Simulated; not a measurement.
The numbers below are computed, except where a source is named.
Kinetic energies: the exact non-interacting value of the Kohn-Sham orbitals and orbital-free approximations, in hartree. Species: Ag [Kr] 4d10 5s1; Tb4+ [Xe] 4f7; Sn3+ [Kr] 4d10 5s1; Kr [Kr]; O6+ [He]. Code: a radial shooting solver on a logarithmic mesh with Libxc functionals. Model: non-relativistic Kohn-Sham, exchange-only B88, spin-polarised, spherical densities, point nucleus. Every spin shell is full or empty, so the densities are truly spherical. Functionals are evaluated on that one density, not self-consistently.

| functional | Ag | Tb4+ | Sn3+ | Kr | O6+ |
|---|---|---|---|---|---|
| exact | 5197.77 | 11224.0 | 6021.15 | 2752.10 | 59.0782 |
| Thomas-Fermi | 4917.7 | 10666 | 5702.6 | 2590.4 | 53.898 |
| von Weizsacker | 2203.9 | 4277.5 | 2503.1 | 1275.2 | 59.078 |
| TF + vW | 7121.7 | 14944 | 8205.7 | 3865.7 | 112.98 |
| TF + vW/9 | 5162.6 | 11142 | 5980.8 | 2732.1 | 60.463 |
| LC94 | 5201.5 | 11223 | 6025.6 | 2753.1 | 60.184 |
| APBEK | 5204.5 | 11227 | 6028.8 | 2755.2 | 60.102 |
| revAPBEK | 5214.1 | 11245 | 6039.5 | 2761.1 | 60.628 |
| Thakkar | 5169.4 | 11141 | 5987.1 | 2738.8 | 60.313 |
| Pearson | 5149.3 | 11121 | 5966.1 | 2722.8 | 57.497 |
| PG1 | 6000.7 | 12740 | 6929.8 | 3225.3 | 91.360 |
| DePristo-Kress | 5193.5 | 11201 | 6015.8 | 2750.0 | 60.531 |
| Ernzerhof | 5177.6 | 11168 | 5997.6 | 2741.5 | 62.715 |

Cost: 5 timed runs behind this took 0.05 to 0.23 s of wall time each (median 0.19 s), on one thread (processor not recorded).
